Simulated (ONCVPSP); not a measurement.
**Building the ONCV potential for Ge (PBEsol, scalar-relativistic).**

| Property | Result |
| --- | --- |
| Element | germanium (Ge) |
| Generator | ONCVPSP 4.0.1 |
| Type | optimised norm-conserving Vanderbilt (ONCV) |
| Functional | PBEsol |
| Relativity | scalar-relativistic |
| Frozen core | [Ar] |
| Valence charge | 14 |
| Reference configuration | 3d10 4s2 (charge +2) |
| Partial waves | 4s: rc 1.60 bohr, ncon 4, nbas 8, qcut 4.7 1/bohr, 1 projector; p scattering state at 0.31 Ha: rc 1.35 bohr, ncon 3, nbas 7, qcut 6.8 1/bohr, 2 projectors, debl 2.4 Ha; 3d: rc 1.25 bohr, ncon 4, nbas 9, qcut 12.2 1/bohr, 2 projectors, debl 1.1 Ha |
| Local potential | polynomial inside 1.10 bohr (lpopt 5, dvloc0 0 Ha) |
| Core correction | polynomial model core, fcfact 0.65 |

In the p channel the program set the typed energies aside and used 0.050, 2.450 Ha. In the d channel the program set the typed energies aside and used -1.809, 0.250 Ha.

All-electron outer shells of the reference configuration (PBEsol, scalar-relativistic, ld1.x):

```json
{"shell": "3p", "level (eV)": "-135.41", "outermost node (bohr)": "0.23", "outermost maximum (bohr)": "0.54"}
{"shell": "3d", "level (eV)": "-49.23", "outermost node (bohr)": "–", "outermost maximum (bohr)": "0.50"}
{"shell": "4s", "level (eV)": "-29.28", "outermost node (bohr)": "0.77", "outermost maximum (bohr)": "1.66"}
```

Does the generator finish with these settings?

Yes, a potential is produced and its reference levels are reproduced.

Estimate the cutoffs (Ha) at which the residual kinetic energy of the hardest occupied pseudo-wave falls to 1 and 0.1 mHa per electron.

63 Ha and 70 Ha.

What does a ghost test show?

Ghosts flagged at negative energy: s at -70.7 eV, p at -88.0 eV; no localised positive-energy state flagged. A true bound ghost makes a file unfit for plane-wave use.

Which valence shell sets the plane-wave cutoff?

3d: 63 Ha for 1 mHa per electron, against 9 Ha for 4s.

Its largest configuration-test error is -27 meV (3d10 4s2 4p2). 2 of 4 tests not solved or not reliable.

Timing: the ONCVPSP run behind this took 4.1 s on one thread (processor not recorded).
